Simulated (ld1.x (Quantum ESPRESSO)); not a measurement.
## Building the RRKJ potential for Ir (PW91, scalar-relativistic).

```json
{
  "Element": "iridium",
  "Generator": "ld1.x (Quantum ESPRESSO) 7.5",
  "Type": "norm-conserving RRKJ (Kleinman–Bylander form)",
  "Functional": "PW91",
  "Relativity": "scalar-relativistic",
  "Frozen core": "[Xe]",
  "Valence charge": "23",
  "Reference configuration": "4f14 5d7 6s1 6p0 (charge +1)",
  "Partial waves": "6s (bound): rc 2.45 bohr; 6p (bound, empty): rc 2.25 bohr; 4f (bound): rc 0.90 bohr; 5d (bound): rc 1.80 bohr",
  "Local potential": "the d channel",
  "Core correction": "a·sin(br)/r model core inside 0.45 bohr"
}
```

(1) Does this generation succeed?

Answers

(1) No. ld1.x (Quantum ESPRESSO) 7.5 stopped with "compute_chi: n is too large": the Bessel-function wave could not be built (negative determinant in compute_phi), and the routine for χ then failed on it.

Timing: the run behind this lasted 0.19 s of wall time on one thread (processor not recorded).
